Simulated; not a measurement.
Q: Charge is removed step by step from the 6p down level of neutral americium, starting from [Hg] 5f7 6p(up 3, down 3) 7s2. Method: scalar-relativistic Kohn-Sham, LDA (Slater exchange, Perdew-Wang correlation), spin-polarised, spherical densities, finite nucleus; open shells are filled with parallel spins first (spin-orbit coupling, left out, can overturn this in heavy ions); Fermi nuclear charge, rms radius 5.9048 fm; computed with a radial shooting solver on a logarithmic mesh with Libxc functionals. At the starting occupation the eigenvalue is -21.314 eV. Estimate the energy to remove one whole electron from this level, the eigenvalue at the end, and how far E(n) bends from a straight line.

A: Delta-SCF 25.795 eV; final eigenvalue -30.590 eV; the deviation from the straight line is -1.162 eV at 0.5 electron removed, the largest on the grid computed. Slater's transition state (half an electron removed) gives 25.783 eV. Integrating minus the eigenvalue over the occupation (Janak's theorem) gives 25.839 eV. In this scalar-relativistic scheme the density is built from large components alone, so the theorem holds only approximately. The mean slope of the eigenvalue, de/dn, is 9.28 eV per electron.

Cost: 5 timed runs behind this took 0.36 to 0.41 s of wall time each (median 0.38 s), on one thread (processor not recorded).
